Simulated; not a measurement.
Al II, 12 electrons, occupied as [Ne] 3s2. Method: Dirac Kohn-Sham, PBE, spin-unpolarised, spherical densities, point nucleus; computed with a radial shooting solver on a logarithmic mesh with Libxc functionals.

X-ray form factor f0, the Fourier transform of the density (f0(0) = 12):

sin(theta)/lambda (1/angstrom),f0 (electrons)
0.05,11.705
0.1,10.962
0.15,10.064
0.2,9.223
0.25,8.501
0.3,7.872
0.4,6.736
0.5,5.667
0.6,4.698
0.8,3.224
1,2.339
1.25,1.765
1.5,1.485
2,1.195

Time and hardware: the run behind this needed 0.08 s (wall time) on one thread (processor not recorded).
